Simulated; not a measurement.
Exchange energies: the exact (Fock) value of the Kohn-Sham orbitals and density-functional approximations, in hartree. Species: Rf2+ [Rn] 5f14 7s2; Mo+ [Kr] 4d5; Ca [Ar] 4s2; B4+ 1s1. All-electron calculation, non-relativistic Kohn-Sham, exchange-only LDA, spin-polarised, spherical densities, point nucleus. Program: a radial shooting solver on a logarithmic mesh with Libxc functionals. Every spin shell is full or empty, so the densities are truly spherical. Functionals are evaluated on that one density, not self-consistently.

| functional | Rf2+ | Mo+ | Ca | B4+ |
|---|---|---|---|---|
| exact | -527.251 | -119.537 | -35.0987 | -1.54493 |
| LDA | -509.63 | -113.33 | -32.523 | -1.3256 |
| PBEsol | -518.91 | -116.68 | -33.963 | -1.4479 |
| OPTX | -539.01 | -120.81 | -35.157 | -1.5363 |
| SOGGA | -518.88 | -116.67 | -33.952 | -1.4444 |
| EV93 | -524.40 | -119.35 | -35.415 | -1.6034 |
| revTPSS | -522.73 | -118.51 | -34.910 | -1.5454 |
| SCAN | -527.27 | -119.81 | -35.197 | -1.5455 |
| r2SCAN | -526.07 | -119.48 | -35.094 | -1.5455 |
| TASK | -518.66 | -116.76 | -34.021 | -1.5455 |
| MVS | -527.44 | -119.61 | -35.025 | -1.5456 |

Cost: 4 timed runs behind this needed 0.04 to 0.31 s of wall time each, on one thread of Arm Neoverse V2. The hosts were shared with other jobs.
